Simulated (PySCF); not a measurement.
# Steps of a relaxation of Eu(HCS2)3

Eu(HCS2)3 (singlet in the valence; each metal's 4f electrons, 6 of them, lie in its core potential, out of spins and levels). PySCF 2.14.0, RKS r2SCAN, Eu lcecp-1-SVP with ECP52, S def2-SVP, C def2-SVP, H def2-SVP; non-relativistic Hamiltonian with scalar-relativistic core potentials where named; density fitting; no spin-orbit coupling. Origin of the start: template. Columns: position (Å) and force (eV/Å). Energies are counted from the last step; some of the 13 steps are shown. Forces carry noise of the integration grid, about 0.01 to 0.03 eV/Å.

Run from Python with OMP_NUM_THREADS=4. Where DIIS fails, smearing, a level shift and second-order steps follow.
It took 5.5 min on 4 threads of Arm Neoverse V1 (shared host), from the converged density of the start.

```xyz
13
step 0  E = 0.211 eV
Eu    0.0000    0.0000    0.0000     0.00    0.00    0.00
S     2.4794   -0.3818    1.4247    -0.04   -0.23    0.86
S     2.4794    0.3817   -1.4247    -0.04    0.23   -0.86
C     3.2794    0.0000    0.0000    -0.87    0.00    0.00
H     4.3694    0.0000    0.0000     0.43    0.00    0.00
S    -0.9091    2.3381    1.4247     0.23    0.08    0.88
S    -1.5703    1.9564   -1.4247    -0.18   -0.15   -0.87
C    -1.6397    2.8401    0.0000     0.43   -0.76    0.00
H    -2.1847    3.7840    0.0000    -0.22    0.38    0.00
S    -1.5703   -1.9563    1.4247    -0.18    0.15    0.87
S    -0.9091   -2.3381   -1.4247     0.23   -0.08   -0.88
C    -1.6397   -2.8401    0.0000     0.43    0.76    0.00
H    -2.1847   -3.7840    0.0000    -0.22   -0.38    0.00
```

```xyz
13
step 4  E = 0.015 eV
Eu    0.0000    0.0000    0.0000     0.00    0.00    0.00
S     2.3995   -0.4169    1.4795    -0.08    0.00   -0.08
S     2.3995    0.4169   -1.4795    -0.08    0.00    0.08
C     3.1193    0.0000    0.0000     0.06    0.00    0.00
H     4.2228    0.0000    0.0000     0.00    0.00    0.00
S    -0.8387    2.2865    1.4795     0.05   -0.08   -0.08
S    -1.5608    1.8696   -1.4795     0.04   -0.07    0.07
C    -1.5596    2.7014    0.0000    -0.03    0.05    0.00
H    -2.1114    3.6571    0.0000     0.00    0.00    0.00
S    -1.5608   -1.8695    1.4795     0.04    0.07   -0.07
S    -0.8387   -2.2865   -1.4795     0.05    0.08    0.08
C    -1.5596   -2.7013    0.0000    -0.03   -0.05    0.00
H    -2.1115   -3.6571    0.0000     0.00    0.00    0.00
```

```xyz
13
step 8  E = 0.004 eV
Eu    0.0000    0.0000    0.0000     0.00    0.00    0.00
S     2.3732   -0.5125    1.4458     0.11   -0.01   -0.02
S     2.3733    0.5124   -1.4458     0.11    0.01    0.02
C     3.1055    0.0000    0.0000    -0.09    0.00    0.00
H     4.2101    0.0000    0.0000    -0.04    0.00    0.00
S    -0.7428    2.3115    1.4458    -0.05    0.08   -0.03
S    -1.6304    1.7991   -1.4458    -0.06    0.09    0.01
C    -1.5527    2.6894    0.0000     0.04   -0.08    0.01
H    -2.1050    3.6461    0.0000     0.02   -0.04    0.00
S    -1.6304   -1.7991    1.4458    -0.06   -0.09   -0.01
S    -0.7429   -2.3115   -1.4458    -0.05   -0.08    0.03
C    -1.5528   -2.6894    0.0000     0.04    0.08   -0.01
H    -2.1051   -3.6461    0.0000     0.02    0.04    0.00
```

Task: Where does the relaxation end?

Result: It converges at step 12 in D3:
```xyz
13
step 12  E = 0
Eu    0.0000    0.0000    0.0000
S     2.3799   -0.5840    1.4209
S     2.3799    0.5840   -1.4209
C     3.1022    0.0000    0.0000
H     4.2059    0.0000    0.0000
S    -0.6842    2.3531    1.4209
S    -1.6957    1.7691   -1.4209
C    -1.5511    2.6866    0.0000
H    -2.1029    3.6424    0.0000
S    -1.6957   -1.7691    1.4209
S    -0.6842   -2.3531   -1.4209
C    -1.5511   -2.6866    0.0000
H    -2.1030   -3.6424    0.0000
```

Task: How did the contacts change?

Result: 
```json
{"contact": "Eu1–S2 (HCS2)", "start (Å)": "2.885", "end (Å)": "2.833"}
{"contact": "Eu1–S7 (HCS2)", "start (Å)": "2.885", "end (Å)": "2.833"}
{"contact": "Eu1–S10 (HCS2)", "start (Å)": "2.885", "end (Å)": "2.833"}
{"contact": "Eu1–S6 (HCS2)", "start (Å)": "2.885", "end (Å)": "2.833"}
```


No frequency check is given that shows the relaxed geometry to be a minimum. An lcecp potential fixes the number of 4f electrons, so in runs with it no electron can move into or out of that shell.
